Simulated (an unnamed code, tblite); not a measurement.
Cost and result up the ladder for SiH2Me(NCO) (C2H5NOSi) (10 atoms). Total charge 0; singlet. Geometry: PBE-D4/def2-SVP.

```tsv
atom	x (Å)	y (Å)	z (Å)
Si1	-0.271	0.586	0.511
H2	0.504	1.808	0.917
H3	-1.664	0.680	1.069
C4	0.585	-0.981	1.095
H5	0.667	-0.982	2.201
H6	1.606	-1.054	0.671
H7	0.014	-1.880	0.788
N8	-0.390	0.580	-1.222
C9	-0.482	0.610	-2.426
O10	-0.570	0.633	-3.606
```

The unnamed code on 4 threads of Intel Xeon on a shared host; xTB runs through tblite. Times are rough, summed over both states, and most runs start from the orbitals of an earlier one. PBE0-D4/def2-TZVP serves as the yardstick here, not as an exact answer. The other state is a doublet.

The xTB rows come from tblite. HOMO above LUMO, or a gap near zero within one spin, warns that the state may not be the lowest or that an electron is smeared out.

Raw xTB energies of ions are shifted by several eV.

```tsv
level	functions	wall time	vertical IE (eV)	difference from PBE0-D4/def2-TZVP (eV)	remarks
GFN2-xTB	30	–	14.22	3.71	–
GFN1-xTB	35	–	15.13	4.63	–
PBE-D4/def2-TZVP (with forces)	191	23 s	10.14	-0.37	gap within one spin near zero (+1 doublet)
PBE0-D4/def2-TZVP	191	29 s	10.50	0.00	–
r2SCAN-D4/def2-TZVP	191	32 s	10.28	-0.22	–
```
